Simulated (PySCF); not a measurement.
From one molecule to another.

First species: C₅H₈N₂.
Z-matrix (Å and degrees, GFN2-xTB geometry), rows numbered from 1:
```
C 
C   1  1.3308
C   2  1.4384  1  123.40
N   3  1.2745  2  119.92  1  -177.90
N   4  1.2794  3  129.01  2  -170.90
C   5  1.2616  4  131.61  3   -99.11
C   6  1.4882  5  120.49  4  -170.45
H   1  1.0758  2  121.99  3   179.50
H   1  1.0780  2  121.52  3    -0.39
H   2  1.0809  1  121.14  3  -179.52
H   3  1.0930  2  117.83  1     1.65
H   6  1.0929  5  122.34  4     9.20
H   7  1.0897  6  110.15  5  -121.22
H   7  1.0898  6  110.08  5   120.11
H   7  1.0860  6  110.14  5    -0.45
```

Second species: C₄H₇F.
Structure used (GFN2-xTB), in Å, numbered top down from 1:
```
atom  x, y, z in Å
F1     2.2798    0.8718    0.0001
C2     1.4104   -0.1578    0.2887
C3     0.1494   -0.0289   -0.5212
C4    -1.1085   -0.6710   -0.0189
C5    -0.9772    0.8195   -0.0101
H6     1.2050   -0.1016    1.3626
H7     1.9469   -1.0854    0.0570
H8     0.3259   -0.0346   -1.5894
H9    -1.0681   -1.1919    0.9256
H10   -1.7685   -1.1289   -0.7392
H11   -0.8452    1.3135    0.9402
H12   -1.5488    1.3947   -0.7213
```

Levels: CAM-B3LYP/def2-SVPD for dipole moment, HOMO energy, LUMO energy, HOMO–LUMO gap, static isotropic polarisability and electronic spatial extent ⟨r²⟩ about the centre of nuclear charge; TDDFT CAM-B3LYP/def2-SVPD for lowest singlet excitation; TDA CAM-B3LYP/def2-SVPD for lowest triplet excitation (Tamm–Dancoff); GFN2-xTB for rotational constant A and rotational constant C. Geometries: GFN2-xTB. All species are isolated and taken at one optimised geometry, non-relativistic unless stated. Electronic properties by PySCF.

The conformers computed, where there is a choice (atom-mapped SMILES and torsion angles):
- `[CH2:1]=[CH:2]/[CH:3]=[N:4]/[N:5]=[CH:6]/[CH3:7]`: C1–C2–C3–N4 -178°, C3–N4–N5–C6 -99°
- `[F:1][CH2:2][CH:3]1[CH2:4][CH2:5]1`: F1–C2–C3–C4 -156°

Values for the first species:

```
Dipole moment                                                     : 1.71 D
HOMO energy                                                       : -7.68 eV
LUMO energy                                                       : 0.01 eV
HOMO–LUMO gap                                                     : 7.69 eV
Lowest singlet excitation                                         : 4.55 eV
Lowest triplet excitation (Tamm–Dancoff)                          : 2.98 eV
Static isotropic polarisability                                   : 94.0 au
Electronic spatial extent ⟨r²⟩ about the centre of nuclear charge : 1278 bohr²
Rotational constant A                                             : 21.005 GHz
Rotational constant C                                             : 0.905 GHz
```

(1) Estimate the same properties for the second species, and the change in each.

Answers

(1) 
| property | first | second | second less first |
| --- | --- | --- | --- |
| dipole moment | 1.71 D | 2.04 D | +0.33 D |
| HOMO energy | -7.68 eV | -9.93 eV | -2.25 eV |
| LUMO energy | 0.01 eV | 1.51 eV | +1.50 eV |
| HOMO–LUMO gap | 7.69 eV | 11.44 eV | +3.75 eV |
| lowest singlet excitation | 4.55 eV | 8.35 eV | +3.80 eV |
| lowest triplet excitation (Tamm–Dancoff) | 2.98 eV | 8.18 eV | +5.20 eV |
| static isotropic polarisability | 94.0 au | 47.4 au | -46.6 au |
| electronic spatial extent ⟨r²⟩ about the centre of nuclear charge | 1278 bohr² | 456 bohr² | -822 bohr² |
| rotational constant A | 21.005 GHz | 13.145 GHz | -7.860 GHz |
| rotational constant C | 0.905 GHz | 2.833 GHz | +1.928 GHz |

On the first: The dipole equals about 5.7 × 10⁻³⁰ C·m (1 D = 3.33564 × 10⁻³⁰ C·m). No computed singlet falls in the visible range (750 to 380 nm, 1.65 to 3.26 eV); S1 lies 1.29 eV above its blue end.

On the second: The vertical singlet–triplet gap S1 − T1 is 0.17 eV (TDDFT singlet less Tamm–Dancoff triplet; S1: HOMO→LUMO, weight 0.85; T1: HOMO→LUMO, weight 0.78). A dipole of 2.04 D is allowed in C1, and pure rotational transitions are dipole-allowed.

Time and hardware: of two timed runs behind this (TDDFT CAM-B3LYP/def2-SVPD; inputs of 12 to 15 atoms), the shorter took 21 s of wall time and the longer 40 s, on one thread of Arm Neoverse V1 (where recorded). Some hosts were shared, so the times are rough.
